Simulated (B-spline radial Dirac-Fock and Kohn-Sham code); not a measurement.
**X-ray scattering factor of Cr⁺**

System: the Cr⁺ ion, 1s2 2s2 2p6 3s2 3p6 3d4 4s1 (an excited configuration).

Calculated with a radial B-spline solver, using relativistic Hartree-Fock (Dirac-Fock) wave functions, averaged over the configuration. f₀ is the Fourier transform of the spherical electron density, S the Waller-Hartree incoherent function, and s = sin θ/λ. The electron scattering factor follows from the Mott-Bethe formula f_e = 0.023934 Å⁻¹·(Z − f₀)/s².

| s (Å⁻¹) | f₀ | S | f_e (Å) |
| --- | --- | --- | --- |
| 0 | 23.000 | 0.000 | – |
| 0.04 | 22.685 | 0.447 | 19.668 |
| 0.05 | 22.516 | 0.672 | 14.209 |
| 0.06 | 22.316 | 0.926 | 11.197 |
| 0.07 | 22.089 | 1.200 | 9.336 |
| 0.09 | 21.567 | 1.777 | 7.188 |
| 0.11 | 20.981 | 2.361 | 5.973 |
| 0.13 | 20.353 | 2.935 | 5.166 |
| 0.16 | 19.373 | 3.776 | 4.326 |
| 0.2 | 18.055 | 4.879 | 3.557 |
| 0.25 | 16.447 | 6.218 | 2.892 |
| 0.31 | 14.632 | 7.707 | 2.333 |
| 0.38 | 12.742 | 9.243 | 1.866 |
| 0.47 | 10.761 | 10.934 | 1.434 |
| 0.58 | 9.024 | 12.621 | 1.066 |
| 0.71 | 7.721 | 14.137 | 0.773 |
| 0.88 | 6.700 | 15.554 | 0.535 |
| 1.08 | 5.848 | 16.784 | 0.372 |
| 1.34 | 4.832 | 18.052 | 0.255 |
| 1.65 | 3.712 | 19.216 | 0.178 |
| 2.04 | 2.641 | 20.222 | 0.123 |
| 2.52 | 1.867 | 20.974 | 0.083 |
| 3.11 | 1.421 | 21.524 | 0.056 |

f₀ starts at the number of electrons, 23, and has fallen to half at s ≈ 0.44 Å⁻¹. The sum of ⟨r²⟩ over the electrons is 27.48 bohr². For an ion f_e diverges as s goes to zero, because of the net charge.
